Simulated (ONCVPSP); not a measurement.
**boron (B) ONCV: all-electron and pseudo phase curves**

| Item | Value |
| --- | --- |
| Element | B |
| Generator | ONCVPSP 4.0.1 |
| Type | optimised norm-conserving Vanderbilt (ONCV) |
| Functional | PBE |
| Relativity | scalar-relativistic |
| Frozen core | none |
| Valence charge | 5 |
| Reference configuration | 1s2 2s2 2p1 |
| Partial waves | 1s+2s: rc 0.55 bohr, ncon 4, nbas 8, qcut 23.3 1/bohr, 2 projectors; 2p: rc 3.60 bohr, ncon 3, nbas 7, qcut 4.7 1/bohr, 2 projectors, debl 3.2 Ha; d scattering state at 0.46 Ha: rc 3.35 bohr, ncon 3, nbas 6, qcut 3.4 1/bohr, 2 projectors, debl 0.8 Ha |
| Local potential | polynomial inside 0.50 bohr (lpopt 3, dvloc0 2 Ha) |
| Core correction | none |

The phase is arctan(r·R′/R) of the radial function R(r), unwrapped; energies in Ha, scanned from -8 to 5 Ha. A pole is an energy at which the radial function vanishes at the test radius. The pseudo phase is shifted by a multiple of π to meet the all-electron one at the reference energy, and phase errors are pseudo minus all-electron; the curves can meet again beyond the range given. Levels narrower than the energy grid can be missing from the lists of poles.

```
channel  radius (bohr)  reference energy (Ha)  poles, all-electron      poles, pseudo  unbroken range about the reference energy with phases within 0.05 rad  phase error 1 Ha above the reference energy (rad)
      s           0.56                  -0.35                -3.54              -3.54                                                        the whole range                                             +0.000
      p           3.65                  -0.13    -0.05, 1.11, 3.05  -0.04, 1.37, 3.05                                                              below 0.1                                             +0.087
      d           3.40                   0.46           0.88, 2.72  -4.43, 0.89, 3.12                                                            -4.4 to 1.5                                             +0.010
```

Note: ghosts flagged at negative energy: d at -116.8 eV; GHOST(+) flagged for p at 482.3 eV. A true bound ghost makes a file unfit for plane-wave use.

Phases in the s channel:

```
E (Ha)  all-electron  pseudo
 -7.96        -0.865  -0.865
 -7.60        -0.968  -0.968
 -7.24        -1.059  -1.058
 -6.88        -1.139  -1.139
 -6.52        -1.209  -1.209
 -6.16        -1.272  -1.272
 -5.80        -1.327  -1.327
 -5.44        -1.376  -1.376
 -5.08        -1.421  -1.421
 -4.72        -1.461  -1.461
 -4.36        -1.497  -1.497
 -4.00        -1.531  -1.531
 -3.64        -1.562  -1.562
 -3.28        -1.592  -1.592
 -2.92        -1.619  -1.619
 -2.56        -1.645  -1.645
 -2.20        -1.670  -1.670
 -1.84        -1.694  -1.694
 -1.48        -1.717  -1.717
 -1.12        -1.739  -1.739
 -0.76        -1.761  -1.761
 -0.40        -1.783  -1.783
 -0.04        -1.804  -1.804
  0.32        -1.825  -1.825
  0.68        -1.847  -1.847
  1.04        -1.869  -1.869
  1.40        -1.891  -1.891
  1.76        -1.913  -1.913
  2.12        -1.936  -1.936
  2.48        -1.960  -1.960
  2.84        -1.984  -1.984
  3.20        -2.010  -2.010
  3.56        -2.036  -2.036
  3.92        -2.064  -2.064
  4.28        -2.094  -2.093
  4.64        -2.125  -2.124
  5.00        -2.158  -2.157
```

The ONCVPSP run behind this took 3.2 s of wall time on one thread (processor not recorded).
